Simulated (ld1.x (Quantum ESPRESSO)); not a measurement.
**An odd input for ld1.x (Quantum ESPRESSO) 7.5 (Hg)**

Command:

```bash
ld1.x < Hg.in > Hg.out
```

Input:

```
&input
   title='Hg', zed=80., rel=1, dft='BP', iswitch=3,
   config='[Xe] 4f14 5d10 6s1.5 6p0',
   nld=3, rlderiv=2.45, eminld=-11.0, emaxld=5.0, deld=0.04
 /
 &inputp
   pseudotype=3, tm=.true., lloc=-1, rcloc=1.05,
   nlcc=.true.,
   file_pseudopw='Hg.UPF', file_wfcaegen='ae.wfc', file_wfcncgen='nc.wfc', file_beta='beta', file_chi='chi', file_wfcusgen='us.wfc'
 /
6
7S  1  0   2.00   0.00  1.20  1.35  0.0
6S  2  0   1.50   0.00  1.20  1.35  0.0
5P  2  1   6.00   0.00  1.40  1.50  0.0
6P  3  1   0.00   0.00  1.40  1.50  0.0
5D  3  2  10.00   0.00  1.60  2.25  0.0
5D  3  2   0.00   0.35  1.60  2.25  0.0
 &test
   configts(1)='5s2 5p6 5d10 6s1.5 6p0'
 /
```

This is an input that runs to its end, with one change: label 5S replaced by a shell that config does not hold. The unchanged file is no sound one. A Bessel basis up to 400 Ry misses an occupied level by 3.41 Ry, so cutoffs and ghosts were not judged. Its overlap operator is not positive definite in a basis up to 400 Ry (lowest eigenvalue p -0.05, d -2.24), so the file is unfit for use: the generalised eigenproblem breaks down once the basis is large enough, and its test numbers describe a broken file. The potential misses its own reference levels by up to 2.0 eV, so it is not fit for use.

Q: How does the run end?

A: The program refuses the input: "ld1_setup: no all electron for this ps".

```
Program LD1 v.7.5

 %%%%%%%%%%%%%%%%%%%%%%%%%%%%%%%%%%%%%%%%%%%%%%%%%%%%%%%%%%%%%%%%%%%%%%%%%%%%%%
     Error in routine ld1_setup (1):
     no all electron for this ps
 %%%%%%%%%%%%%%%%%%%%%%%%%%%%%%%%%%%%%%%%%%%%%%%%%%%%%%%%%%%%%%%%%%%%%%%%%%%%%%

     stopping ...
```
